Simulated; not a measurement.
`C[SiH2][SiH](C)F` + `BBO` → `BBO[SiH](C)F` + `C[SiH3]`  (cleavage of the Si–Si bond)

Isolated molecules relaxed with PBE0-D4/def2-TZVP; ΔE leaves out vibrations. CCSD(T)/CBS is the MP2 limit (def2-TZVPP, def2-QZVPP) plus CCSD(T) − MP2 in def2-TZVPP, frozen cores. This one scheme is used for every species. DFT in def2-TZVPP. HSE06 is defined as in plane-wave codes. Each species was taken in one conformer, which may not be the lowest.

`C[SiH2][SiH](C)F`:

Cartesian coordinates in Å:
```
C 2.232 1.215 0.324
Si 1.147 -0.301 0.113
Si -1.126 0.257 -0.034
C -2.227 -1.207 -0.363
F -1.309 1.317 -1.239
H 2.105 1.897 -0.520
H 1.971 1.754 1.237
H 3.286 0.935 0.382
H 1.312 -1.225 1.274
H 1.544 -1.058 -1.110
H -1.574 0.955 1.206
H -3.270 -0.896 -0.456
H -1.936 -1.723 -1.280
H -2.157 -1.919 0.464
```

`BBO`:

Cartesian coordinates in Å:
```
B 1.103 0.358 -0.346
B -0.403 -0.272 0.008
O -1.236 0.262 0.937
H 2.099 -0.030 0.200
H 1.267 1.155 -1.227
H -0.766 -1.258 -0.599
H -2.065 -0.214 1.025
```

`BBO[SiH](C)F`:

```xyz
13

B     0.864   -0.264    2.920
B     0.983   -0.413    1.260
O     0.169    0.238    0.386
Si    0.145    0.279   -1.259
C    -1.602    0.239   -1.842
F     0.814    1.658   -1.702
H     1.510    0.539    3.532
H     0.189   -1.006    3.578
H     1.837   -1.148    0.806
H     0.994   -0.812   -1.791
H    -2.083   -0.697   -1.549
H    -2.170    1.066   -1.408
H    -1.649    0.322   -2.930
```

`C[SiH3]`:

Z-matrix (Å, degrees):
```
C
Si 1 1.871
H 1 1.092 2 110.8
H 1 1.092 2 110.8 3 -120.0
H 1 1.092 2 110.8 3 120.0
H 2 1.488 1 110.7 3 -179.9
H 2 1.488 1 110.7 3 -59.9
H 2 1.488 1 110.7 3 60.1
```

Problem. Is it downhill or uphill in electronic energy at CCSD(T)/CBS, and by how much? (An estimate is asked.)

Solution. The calculation gave: Downhill: ΔE = -121.7 kJ/mol.

Problem. What do these levels give: BLYP-D4, HSE06-D4, CAM-B3LYP-D4, r2SCANh, BHLYP, CAM-B3LYP, LC-ωPBE, HF/def2-SVP, MP2/def2-SVP, CCSD(T)/def2-SVP, HF/CBS(def2), MP2/CBS(def2)? (Estimate.)

Solution. The program gave: BLYP-D4 -112.3, HSE06-D4 -103.0, CAM-B3LYP-D4 -126.5, r2SCANh -118.4, BHLYP -133.3, CAM-B3LYP -128.1, LC-ωPBE -112.0, HF/def2-SVP -132.6, MP2/def2-SVP -118.3, CCSD(T)/def2-SVP -112.4, HF/CBS(def2) -150.0, MP2/CBS(def2) -127.3 kJ/mol.

Problem. What do rigid-rotor, harmonic-oscillator terms from PBE0-D4/def2-TZVP frequencies (298.15 K, 1 bar) make of the CCSD(T)/CBS value? (Best estimate.)

Solution. The program gave: ΔZPE = -6.7 kJ/mol, ΔH = -128.8 kJ/mol, ΔS = -11 J/(mol·K), ΔG = -125.4 kJ/mol. Modes under 50 cm⁻¹ make the entropy rough.

Largest T1 diagnostic among the species: 0.013.

At CCSD(T), def2-SVP lies +9.3 kJ/mol from the extrapolated value and def2-TZVPP −0.9 kJ/mol. From r2SCAN to r2SCAN0 (25 % exact exchange), in def2-TZVPP and without D4, ΔE moves by −4.0 kJ/mol. Leaving LDA and LC-ωPBE aside and taking each functional with its dispersion term where it has one, the values, not all of them listed here, spread over 36.2 kJ/mol, from BHLYP-D4 to PBE-D4. LDA lies −6.6 kJ/mol from PBE without D4.

Wall times of runs on species here (7 to 14 atoms): BLYP-D4/def2-TZVPP single point (4 runs), 0.65 to 2.9 s each; LC-wPBE/def2-TZVPP single point (4 runs), 0.75 to 4.7 s each; BHLYP-D4/def2-TZVPP single point (4 runs), 0.7 to 6 s each; B3LYP-D4/def2-TZVPP single point (4 runs), 0.9 to 7.5 s each; MP2/def2-QZVPP single point (3 runs), 6.5 to 36 s each; CCSD(T)/def2-TZVPP single point (4 runs), 3.9 s to 18 min each. They ran on 2 to 4 threads of various AMD EPYC and Arm Neoverse processors. The hosts were shared, and the program was a development build.
